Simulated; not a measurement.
The numbers below are computed, except where a source is named.
Question: The table gives one normalised radial function P(r) = r R(r) of Po2+ in [Hg] 6p2 (r in bohr). Level of theory: scalar-relativistic Kohn-Sham, Slater X-alpha with alpha = 0.651, spin-unpolarised, spherical densities, finite nucleus; Fermi nuclear charge, rms radius 5.5628 fm (a radial shooting solver on a logarithmic mesh with Libxc functionals).

r               P
0.0009396   0.0010
0.001471    0.0021
0.00232     0.0044
0.003632    0.0091
0.00573     0.0185
0.00904     0.0359
0.01415     0.0638
0.02232     0.0990
0.03522     0.1143
0.05513     0.0569
0.08698    -0.0901
0.1361     -0.1524
0.2148      0.0755
0.3389      0.2149
0.5304     -0.1663
0.8369     -0.3153
1.32        0.2839
2.067       0.7273
3.261       0.4985
5.103       0.1233
8.052       0.0074

Which n and l does it have? It may be an empty orbital.

Answer: n = 6, l = 1: the number of nodes gives n - l - 1 = 4, the rise at small r (about r^(l+1), flatter next to the nucleus through relativity) gives l, and the extent must fit the shell. The curve is that of 6p. 6p: eigenvalue -20.063 eV, 4 radial nodes at r = 0.0671, 0.192, 0.454, 1.10 bohr, <r> = 2.50 bohr, 90 % of the charge inside 3.64 bohr.

Run time: the calculation behind this took 0.16 s of wall time on one thread (processor not recorded).
